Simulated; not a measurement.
Reactions of `CN[AsH]C`.

Gas-phase electronic energies from the program, PBE0-D4/def2-TZVP geometries. CCSD(T)/CBS adds triple-zeta CCSD(T) − MP2 to the extrapolated MP2 energy (def2 sets, frozen cores). This one scheme is used for every species, atoms too. Open shells (•) are unrestricted, without spin–orbit coupling. Spin–orbit coupling would lower the free atoms: a little for C. def2 core potentials past Kr. For As, W outer-core shells are correlated without core-valence functions, so the limit isn't a true one: a few kJ/mol of doubt a bond, and 10 to 20 or more in all where bonds break to atoms. Scalar relativity is left out up to krypton. Each species was taken in one conformer, which may not be the lowest.

Question: Order these by ΔE at CCSD(T)/CBS, lowest first. (Estimate.)
A. `CN[AsH]C` → `CC[AsH]N`
B. `CN[AsH]C` → `CNC[AsH2]`
C. `CN[AsH]C` + `[NH2][W]([NH2])(=[O])=[S]` → `CN[AsH]N` + `[CH3][W]([NH2])(=[O])=[S]`
D. `CN[AsH]C` + `[AlH3]` → `C[AsH][AlH2]` + CH₃NH₂
E. `CN[AsH]C` + SiH₄ → `C[AsH][SiH3]` + CH₃NH₂
F. `CN[AsH]C` → As• + 2 C• + 8 H• + N•
G. `CN[AsH]C` + `FB(F)C[SiH3]` → `C[AsH]C[SiH3]` + `CNB(F)F`
H. `CN[AsH]C` + ethane → `CC[AsH]C` + CH₃NH₂

Answer: G (-101.7 kJ/mol), D (-81.2 kJ/mol), E (-52.9 kJ/mol), A (-34.6 kJ/mol), H (+1.5 kJ/mol), B (+42.7 kJ/mol), C (+70.8 kJ/mol), F (+4099.2 kJ/mol).

Largest T1 diagnostic: 0.022, for `[CH3][W]([NH2])(=[O])=[S]`.

Wall times of runs on species here (4 to 13 atoms): PBE0-D4/def2-TZVP relaxation (16 runs), 1.1 to 64 s each; PBE0-D4/def2-TZVP vibrational analysis (12 runs), 6 s to 3.7 min each. They ran on 2 to 4 threads of various AMD EPYC, Arm Neoverse and Intel Xeon processors (where recorded). Some hosts were shared, and the program was a development build.
